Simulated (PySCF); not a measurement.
These are PBE0-D3(BJ)/def2-TZVP in PySCF values and carry that method's errors. Gas-phase values, no solvent. One relaxed conformer stands for a flexible species; it need not be the lowest. Delta-SCF ions had no search for a lower state. Excitations are Tamm–Dancoff values on a coarser integration grid. The basis has no diffuse functions, so Rydberg states are missing or too high.

Reference species (SMILES): `C1[Si@@H]([SiH3])[SiH2]1` (neutral, multiplicity 1).

```json
{
  "HOMO–LUMO gap": "6.18 eV",
  "HOMO": "-6.67 eV",
  "vertical ionisation energy (Delta-SCF)": "8.47 eV",
  "T1 excitation (TDA)": "4.06 eV"
}
```

After one change: the HOMO–LUMO gap drops by 1.24 eV; the HOMO increases by 0.11 eV; the vertical ionisation energy (Delta-SCF) decreases by 0.19 eV; the T1 excitation (TDA) falls by 1.71 eV.

Q: Name the change that produced these shifts. The new species is one of these.
A) `[SiH2]=[SiH]C[SiH3]` (Si–Si–C–Si torsion 71°)
B) `[SiH2]=C[SiH2][SiH3]` (Si–C–Si–Si torsion 0°)
C) `C=[SiH][SiH2][SiH3]` (C–Si–Si–Si torsion 111°)
D) `C[SiH2][SiH]=[SiH2]` (C–Si–Si–Si torsion 105°)

A: C, `C=[SiH][SiH2][SiH3]` (C–Si–Si–Si torsion 111°)
